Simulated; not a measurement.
Calculated with an electronic-structure code (gas phase, PBE0-D4/def2-TZVP geometries, no zero-point term in ΔE). CCSD(T)/CBS is the MP2 limit (def2-TZVPP, def2-QZVPP) plus CCSD(T) − MP2 in def2-TZVPP, frozen cores. This one scheme is used for every species. Functionals use def2-TZVPP. Each species was taken in one conformer, which may not be the lowest.

Consider the cleavage of the Si–Si bond: `F[SiH2][SiH2]F` + `CN[SiH2]F` → `CN([SiH2]F)[SiH2]F` + `F[SiH3]`.

`F[SiH2][SiH2]F`:

```xyz
8

F     0.594    1.739    1.321
Si   -0.541    0.835    0.629
Si    0.541   -0.836   -0.629
F    -0.594   -1.738   -1.322
H    -1.387    0.255    1.703
H    -1.374    1.717   -0.229
H     1.388   -0.255   -1.702
H     1.373   -1.718    0.228
```

`CN[SiH2]F`:

Z-matrix (Å, degrees):
```
C
N 1 1.449
H 1 1.096 2 112.9
H 1 1.094 2 111.2 3 122.0
H 1 1.092 2 109.4 3 -119.7
Si 2 1.693 1 125.5 3 98.3
H 2 1.007 1 113.9 3 -65.7
F 6 1.606 2 114.8 1 -76.1
H 6 1.481 2 108.5 1 41.1
H 6 1.480 2 108.0 1 165.7
```

`CN([SiH2]F)[SiH2]F`:

Cartesian coordinates in Å:
```
C -0.411 1.047 1.012
N 0.054 0.070 0.019
Si 0.895 -1.305 0.597
F -0.071 -2.306 1.388
Si -0.412 0.314 -1.611
F -1.975 0.052 -1.830
H -0.474 2.045 0.569
H 0.288 1.104 1.851
H -1.397 0.788 1.407
H 1.460 -2.038 -0.555
H 1.910 -0.872 1.585
H -0.196 1.735 -1.968
H 0.330 -0.635 -2.466
```

`F[SiH3]`:

Cartesian coordinates in Å:
```
F -1.157 -0.587 0.865
Si 0.030 0.015 -0.022
H 0.208 -0.851 -1.211
H 1.263 0.033 0.799
H -0.344 1.390 -0.431
```

Task: Is it downhill or uphill in electronic energy at CCSD(T)/CBS, and by how much? (Estimate.)

Result: The calculation gave: Downhill: ΔE = -94.8 kJ/mol.

Task: What do these levels give: r2SCAN-D4, PBE0-D4, B2PLYP, CCSD/def2-TZVPP, HF/def2-QZVPP, MP2/CBS(def2)? (Best estimate.)

Result: the program gave: r2SCAN-D4 -86.6, PBE0-D4 -78.3, B2PLYP -91.1, CCSD/def2-TZVPP -96.3, HF/def2-QZVPP -96.3, MP2/CBS(def2) -104.0 kJ/mol.

Largest T1 diagnostic among the species: 0.012.

From PBE to PBE0 (25 % exact exchange), in def2-TZVPP and without D4, ΔE moves by −7.2 kJ/mol. The D4 term adds −7.9 kJ/mol with B3LYP and −4.4 kJ/mol with PBE0; it sums over pairs of atoms, weighted by their polarisabilities, and B3LYP, whose exchange is more repulsive, gets the larger term.

B3LYP here is the variant with VWN-RPA as its local correlation; programs differ in this.

Wall-clock times of runs on species here (5 to 13 atoms): PBE0-D4/def2-TZVPP single point (4 runs), 0.55 to 11 s each on 2 threads, plus one NVIDIA H100 GPU for one of the runs; CCSD(T)/def2-TZVPP single point (4 runs), 1.4 to 17 s each on 2 threads, plus one NVIDIA H100 GPU for 3 of the runs; MP2/def2-QZVPP single point (2 runs), 16 to 23 s each on 2 threads, plus one NVIDIA H100 GPU for one of the runs; PBE0-D4/def2-TZVP vibrational analysis (2 runs), 7.5 s to 3.2 min each on 2 threads. The processor was AMD EPYC 7R13 (where recorded). Some hosts and some GPUs were shared, so the times are rough. The program was a development build.
